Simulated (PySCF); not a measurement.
HIn, triplet, at a GFN2-xTB geometry (such geometries of metal compounds can be far from the true shape) (the spin is typed, not shown lowest) (all electrons, no relativity); PBE0/3-21G run with PySCF.

A correct input:

Input for PySCF:
```python
from pyscf import gto, scf, dft

mol = gto.Mole()
mol.atom = '''
    In   -0.00000000   -0.00000000   -0.03944113
    H     0.00000000    0.00000000    1.93261555
'''
mol.basis = '3-21g'
mol.spin = 2
mol.verbose = 4
mol.build()

mf = dft.UKS(mol)
mf.xc = 'pbe0'
mf.kernel()
```

It converges to -5717.32910 Eh.

Edit:
```diff
 mf.xc = 'pbe0'
+mf.max_cycle = 3
 mf.kernel()
```

Question: What happens when this is run?

Answer: max_cycle is too small for the SCF. The run doesn't converge: `SCF not converged.`.

Edit:
```diff
 mol.spin = 2
+mol.charge = 1
 mol.build()
```

Question: Predict the outcome of the edited job.

Answer: The charge was typed as 1. The program stops before any SCF cycle: `RuntimeError: Electron number 49 and spin 2 are not consistent`.

Edit:
```diff
 mf = dft.UKS(mol)
-mf.xc = 'pbe0'
+mf.XC = 'pbe0'
 mf.kernel()
```

Question: What happens when this is run?

Answer: The functional was set on a name that is no attribute, so the default LDA ran. The run doesn't converge: `SCF not converged.`.

Edit:
```diff
 mol.spin = 2
+mol.unit = 'Bohr'
 mol.build()
```

Question: What does the program do after this edit?

Answer: unit='Bohr' was typed over coordinates in ångström. The run ends without an error, but with the wrong result: -5717.00166 Eh against -5717.32910 Eh for the correct input (205.5 kcal/mol). Signs: nuclear repulsion 24.85 Eh in place of 13.15 Eh; <S^2> 2.00 in place of 2.01.

Edit:
```diff
+H     0.00000000    0.00000000    1.93261555
```

Question: What does the program do after this edit?

Answer: The line of atom 2 was pasted twice. The program stops before any SCF cycle: `RuntimeError: Electron number 51 and spin 2 are not consistent`.
